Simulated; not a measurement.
Input:

Input:
```yaml
crystal:
  periodic: [false, false, false]
  atoms:
    - {symbol: C, position_ang: [-2.33644562, -0.14940499, 0.02358706]}
    - {symbol: C, position_ang: [-0.94417253, 0.32471425, -0.17080488]}
    - {symbol: C, position_ang: [0.10409051, -0.69663651, 0.25708875]}
    - {symbol: C, position_ang: [1.52724300, -0.23258993, 0.11755027]}
    - {symbol: O, position_ang: [1.86415128, 0.85251551, -0.27996505]}
    - {symbol: H, position_ang: [-3.15541657, 0.30913564, -0.51243491]}
    - {symbol: H, position_ang: [-2.57959490, -0.86001202, 0.80274531]}
    - {symbol: H, position_ang: [-0.76904890, 1.25468609, 0.39141814]}
    - {symbol: H, position_ang: [-0.77619698, 0.60505425, -1.21473956]}
    - {symbol: H, position_ang: [-0.03562917, -0.99364503, 1.30479096]}
    - {symbol: H, position_ang: [0.00756673, -1.62907340, -0.31297138]}
    - {symbol: H, position_ang: [2.29081734, -0.98276636, 0.41638456]}
basis:
  gaussian:
    orbitals: def2-TZVPD
hamiltonian:
  xc: {name: r2SCANh}
magnetization: {spin_polarized: true, initial_magnetization: 1}
output: {forces: true}
```

Problem. What final total energy does it print?

Solution. -231.73340 Eh (r2SCANh/def2-TZVPD). The basis has 251 functions.

It need not be the lowest isomer of its formula.
